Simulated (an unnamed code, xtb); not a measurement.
Isomers of C2H10OSi4 in order of energy

8 gas-phase structures of C2H10OSi4, from a drawn sample of its isomers (lower ones may exist). Each was relaxed with GFN2-xTB; where two conformers were screened, the lower at r2SCAN-D4/def2-SVP is listed:

A. `C#C[Si]([SiH3])([SiH3])O[SiH3]`, a singlet
B. `C#C[Si@H](O[SiH3])[SiH2][SiH3]`, a singlet
C. `[SiH3]C#C[SiH2][SiH2]O[SiH3]`, a singlet
D. `C#C[Si@H]([SiH3])O[SiH2][SiH3]`, a singlet
E. `C#C[SiH2][SiH2][SiH2]O[SiH3]`, a singlet
F. `C#C[Si@H]([SiH3])[SiH2]O[SiH3]`, a singlet
G. `C#C[SiH2][SiH2]O[SiH2][SiH3]`, a singlet
H. `C=C[Si@@H]1O[SiH2][SiH2][SiH2]1`, a singlet

Estimate their order in r2SCAN-D4/def2-SVP energy at these geometries, lowest first.

Calculated order at r2SCAN-D4/def2-SVP: H (0.0), C (32.7), B (36.8), A (39.4), E (39.4), F (40.5), D (40.9), G (43.3) kcal/mol. Less than 1 kcal/mol parts A and E; F and D, so the order within those pairs means little.

Energies above the lowest of each column, in kcal/mol; the last columns are at B3LYP/def2-SVP geometries and were run for some of them only (a dash: not run or not comparable):

| structure | GFN2-xTB | HF/STO-3G | r2SCAN-D4/def2-SVP | B3LYP/def2-SVP | CCSD(T)/def2-SVP + ΔMP2/def2-TZVPP |
| --- | --- | --- | --- | --- | --- |
| H | 8.1 | 0.0 | 0.0 | 0.0 | 0.0 |
| C | 0.0 | 32.6 | 32.7 | 25.4 | 24.2 |
| B | 17.5 | 37.2 | 36.8 | 30.9 | 29.5 |
| A | 15.7 | 40.2 | 39.4 | – | – |
| E | 14.4 | 42.7 | 39.4 | – | – |
| F | 14.2 | 42.1 | 40.5 | – | – |
| D | 16.3 | 40.6 | 40.9 | – | – |
| G | 14.6 | 44.2 | 43.3 | – | – |

CCSD(T)/def2-SVP + ΔMP2/def2-TZVPP puts H lowest of those it was run on; GFN2-xTB picks C. Flexible structures stand in one conformer each, not always the lowest. C keeps a small imaginary mode. B keeps a small imaginary mode. Frequencies (GFN2-xTB) were run for B, C, H alone. ΔMP2 is the change of the MP2 energy from the smaller to the larger basis.

Over these structures GFN2-xTB departs from r2SCAN-D4/def2-SVP by 8.0 kcal/mol on average once a common shift is removed. The r2SCAN-D4/def2-SVP energy: about 3.9 s on a shared host (unnamed code, xtb 6.7.1).

Hardware used for the timed runs behind this: 2 threads of Intel Xeon at 2.7 GHz. The machines were shared with other jobs. The unnamed code was a development build.
